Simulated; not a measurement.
A set of 12 reactions (ligand exchange), with CCSD(T)/CBS values in kJ/mol:

| reaction | ΔE |
| --- | --- |
| `[SiH3][O][GeH2][SH]` + H–F → `[F][GeH2][SH]` + `O[SiH3]` | -8.6 |
| `C[S][Al]([F])[SiH3]` + H–F → `C[S][Al]([F])[F]` + SiH₄ | -169.4 |
| `C[S][Al]([F])[SiH3]` + H–F → `[F][Al]([F])[SiH3]` + CH₃SH | -76.6 |
| `[BH2][SbH][CH3]` + `N=C(F)S` → `B/N=C(/F)S` + `[CH3][SbH2]` | -101.4 |
| `C=C[SiH2][S][GeH3]` + `S[SiH](Cl)Cl` → `C=C[SiH2]S[SiH](Cl)Cl` + `[SH][GeH3]` | -2.2 |
| `CCB(O)Br` + NH₃ → `CCB(N)O` + HBr | -15.5 |
| `[F][Ga]([Cl])[GeH3]` + NH₃ → `[NH2][Ga]([F])[Cl]` + GeH₄ | 10.5 |
| `BC([SiH3])C#C` + `O[SiH]([SiH3])Cl` → `BO[SiH]([SiH3])Cl` + `C#CC[SiH3]` | -112.5 |
| `[CH3][GaH][CH2]Br` + `CCNC` → `CC[N](C)[GaH][CH3]` + `CBr` | -55.7 |
| `[CH3][AlH][O]BN` + `[SiH3][SeH]` → `NB[Se][SiH3]` + `[CH3][AlH][OH]` | 53.9 |
| `C=CCN[SiH3]` + `F[SiH](F)S` → `F[SiH](F)S[SiH3]` + `C=CCN` | -11.6 |
| `[AlH2][BH]O[SiH3]` + `OB1CC1` → `[AlH2][O]B1CC1` + `BO[SiH3]` | -187.6 |

Computed with an electronic-structure code on PBE0-D4/def2-TZVP structures; ΔE is electronic, products minus reactants. CCSD(T)/CBS adds triple-zeta CCSD(T) − MP2 to the extrapolated MP2 energy (def2 sets, frozen cores). This one scheme is used for every species. DFT in def2-TZVPP. B3LYP here is the variant with VWN-RPA as its local correlation; programs differ in this. Elements past krypton have def2 core potentials. For Br, Ga, Ge, Sb, Se outer-core shells are correlated without core-valence functions, which leaves a few kJ/mol of doubt a bond. Scalar relativity is left out up to krypton. Each species was taken in one conformer, which may not be the lowest. Close contacts that the SMILES don't draw, and that count in the energies: Br···Ga 2.83 Å in `[CH3][GaH][CH2]Br`.

Question: Give the mean, mean absolute and largest difference (level minus CCSD(T)/CBS, kJ/mol) for: PBE0-D4, ωB97M-V, B2PLYP, r2SCAN, B3LYP, HF/def2-TZVPP, SCS-MP2/def2-TZVPP, CCSD/def2-TZVPP, CCSD(T)/def2-TZVPP, MP2/def2-QZVPP, SCS-MP2/def2-QZVPP, HF/CBS(def2), MP2/CBS(def2), CCSD/CBS(def2). (An estimate is asked.)

Answer: the program gave:
| level | mean | mean absolute | largest |
| --- | --- | --- | --- |
| PBE0-D4 | 2.5 | 7.1 | 17.0 |
| ωB97M-V | -2.3 | 4.6 | -12.6 |
| B2PLYP | -4.7 | 7.0 | -14.5 |
| r2SCAN | -2.3 | 4.4 | -14.1 |
| B3LYP | -4.9 | 10.1 | -22.0 |
| HF/def2-TZVPP | -7.3 | 15.3 | 31.4 |
| SCS-MP2/def2-TZVPP | -4.2 | 5.5 | -13.8 |
| CCSD/def2-TZVPP | -1.8 | 3.8 | -7.5 |
| CCSD(T)/def2-TZVPP | -0.9 | 2.1 | 3.2 |
| MP2/def2-QZVPP | -2.4 | 3.8 | -10.8 |
| SCS-MP2/def2-QZVPP | -4.1 | 5.0 | -14.2 |
| HF/CBS(def2) | -8.3 | 16.5 | 33.3 |
| MP2/CBS(def2) | -1.7 | 4.0 | -11.0 |
| CCSD/CBS(def2) | -0.9 | 2.4 | 5.0 |

The largest T1 diagnostic in the set is 0.015, for `[BH2][SbH][CH3]` (customary mark 0.02).

CCSD(T)/CBS is a level of theory with its own doubt, and the functionals carry their triple-zeta basis error, so these figures describe this set and don't rank the functionals.

Wall-clock times of runs on species here (2 to 18 atoms): PBE0-D4/def2-TZVPP single point (44 runs), 0.15 to 13 s each on 2 to 4 threads, plus one NVIDIA H100 GPU for 3 of the runs; B97M-V/def2-TZVPP single point (34 runs), 0.45 to 22 s each on 2 to 4 threads, plus one NVIDIA H100 GPU for 2 of the runs; CCSD(T)/def2-QZVPP single point (6 runs), 0.75 to 33 s each on 2 to 4 threads; MP2/def2-QZVPP single point (38 runs), 3.9 to 49 s each on 2 to 4 threads, plus one NVIDIA H100 GPU for 3 of the runs; CCSD(T)/def2-TZVPP single point (44 runs), 0.25 s to 5.4 min each on 2 to 4 threads, plus one NVIDIA H100 GPU for 3 of the runs; PBE0-D4/def2-TZVP vibrational analysis (33 runs), 1.2 s to 4.4 min each on 2 to 4 threads, plus one NVIDIA H100 GPU for one of the runs. They ran on various AMD EPYC, Arm Neoverse and Intel Xeon processors (where recorded). Some hosts and some GPUs were shared, and the program was a development build.
